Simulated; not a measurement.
Input:

Input:
```yaml
crystal:
  periodic: [false, false, false]
  atoms:
    - {symbol: Pb, position_ang: [-0.00000000, -0.00000000, -0.17080970]}
    - {symbol: O, position_ang: [0.00000000, 0.00000000, 1.75079948]}
basis:
  gaussian:
    orbitals: def2-SVPD
magnetization: {spin_polarized: true, initial_magnetization: 2}
correlation: {method: ccsd_t, electrons: outside_noble_gas}
```

Predict the final energy of this triplet state of PbO (an excited state; the ground state is a closed-shell singlet).

-266.78293 Eh (CCSD(T)/def2-SVPD). This is a single point on an unrestricted reference, with the def2 effective core potential on Pb and 10 core orbitals frozen. The basis has 55 functions.
